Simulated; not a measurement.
The numbers below are computed, except where a source is named.
All-electron atom: Pa IV in [Rn] 5f1.5 7s0.5 (fractional occupations, a model configuration).

Code: a radial shooting solver on a logarithmic mesh with Libxc functionals. Model: non-relativistic Kohn-Sham, LDA (Slater exchange, Perdew-Wang correlation), spin-unpolarised, spherical densities, point nucleus; relativity is left out, which matters for an element this heavy.

Energy parts (eV):
part                       energy
total                  -680277.56
kinetic                 680087.41
electron-nucleus      -1611831.39
Hartree                 262802.74
exchange-correlation    -11336.32

Orbitals (lengths in bohr, moments of r in powers of bohr; r(90%) holds 90 % of the orbital's charge):
| orbital | occ. | eigenvalue (eV) | r(90%) | <r^2> | <r^4> | <1/r> |
|---|---|---|---|---|---|---|
| 1s | 2 | -98159.53 | 0.0295 | 0.0003692 | 3.432e-07 | 90.40 |
| 2s | 2 | -17002.77 | 0.107 | 0.005675 | 0.00005380 | 21.42 |
| 2p | 6 | -16447.62 | 0.0946 | 0.004167 | 0.00003335 | 21.48 |
| 3s | 2 | -4284.169 | 0.252 | 0.03428 | 0.001739 | 8.423 |
| 3p | 6 | -4012.567 | 0.245 | 0.03128 | 0.001509 | 8.390 |
| 3d | 10 | -3503.591 | 0.220 | 0.02369 | 0.0009664 | 8.340 |
| 4s | 2 | -1089.371 | 0.529 | 0.1551 | 0.03413 | 3.801 |
| 4p | 6 | -964.6996 | 0.534 | 0.1559 | 0.03522 | 3.725 |
| 4d | 10 | -732.0509 | 0.543 | 0.1553 | 0.03697 | 3.574 |
| 4f | 14 | -410.2338 | 0.551 | 0.1482 | 0.03897 | 3.331 |
| 5s | 2 | -256.3998 | 1.09 | 0.6622 | 0.6138 | 1.757 |
| 5p | 6 | -208.6294 | 1.14 | 0.7255 | 0.7501 | 1.667 |
| 5d | 10 | -125.4787 | 1.31 | 0.9166 | 1.261 | 1.465 |
| 5f | 1.5 | -33.5521 | 2.04 | 2.024 | 7.653 | 1.001 |
| 6s | 2 | -59.0917 | 2.38 | 3.151 | 14.01 | 0.7681 |
| 6p | 6 | -45.2449 | 2.66 | 3.886 | 21.74 | 0.6882 |
| 6d | 0 | -24.9497 | 3.58 | 6.800 | 69.68 | 0.5154 |
| 7s | 0.5 | -20.3686 | 5.04 | 14.40 | 284.5 | 0.3511 |
| 7p | 0 | -16.5160 | 5.71 | 18.45 | 467.5 | 0.3106 |

The highest occupied level is 7s at -20.369 eV. The configuration is held as typed, so some empty levels lie below it. Virial ratio -V/T = 2.00028.

Run time: the calculation behind this took 0.14 s of wall time on one thread (processor not recorded).
